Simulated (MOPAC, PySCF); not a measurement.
C8H8Ni with the pieces (SMILES) C1=CC=C1, neutral singlet in the gas phase. The multiplicity was assumed; other spin states weren't computed. The geometry has D4d symmetry (within 0.05 Å) and had no frequency check at the DFT level, so a distortion to lower symmetry isn't ruled out.

Cartesian coordinates (Å):
```xyz
17

Ni     0.0000     0.0000     0.0000
C      1.0402     0.0004     1.6992
C      0.0028     1.0363     1.7016
C     -1.0331    -0.0011     1.7035
C      0.0043    -1.0370     1.7011
H      2.1343     0.0012     1.7709
H      0.0021     2.1302     1.7757
H     -2.1269    -0.0019     1.7797
H      0.0053    -2.1310     1.7748
C      0.7289     0.7339    -1.7028
C     -0.7371     0.7328    -1.6997
C     -0.7360    -0.7332    -1.7000
C      0.7301    -0.7321    -1.7031
H      1.5017     1.5081    -1.7782
H     -1.5114     1.5058    -1.7719
H     -1.5091    -1.5074    -1.7725
H      1.5040    -1.5050    -1.7788
```
Charge 0, multiplicity 1.

All levels are single points at this geometry (PBE-D3(BJ)/def2-SVP); Pople sets use spherical d functions. Orbital energies aren't observables, and empty levels follow the basis.

PBE/6-31G* (LANL2DZ on Ni) in PySCF gives gap (eV) = 2.99.

Q: Estimate the gap (eV) from each of these levels: B3LYP-D3(BJ)/def2-TZVP in PySCF; PBE-D3(BJ)/def2-TZVP in PySCF; TPSSh-D3(BJ)/def2-TZVP in PySCF; B3LYP/6-31G* (LANL2DZ on Ni) in PySCF; HF/6-31G* (LANL2DZ on Ni) in PySCF; PM6 in MOPAC; PM7 in MOPAC.

A: 
```json
[
 {"level": "B3LYP-D3(BJ)/def2-TZVP in PySCF", "gap (eV)": "4.29"},
 {"level": "PBE-D3(BJ)/def2-TZVP in PySCF", "gap (eV)": "3.02"},
 {"level": "TPSSh-D3(BJ)/def2-TZVP in PySCF", "gap (eV)": "3.76"},
 {"level": "B3LYP/6-31G* (LANL2DZ on Ni) in PySCF", "gap (eV)": "4.28"},
 {"level": "HF/6-31G* (LANL2DZ on Ni) in PySCF", "gap (eV)": "8.81"},
 {"level": "PM6 in MOPAC", "gap (eV)": "7.46"},
 {"level": "PM7 in MOPAC", "gap (eV)": "5.97"}
]
```
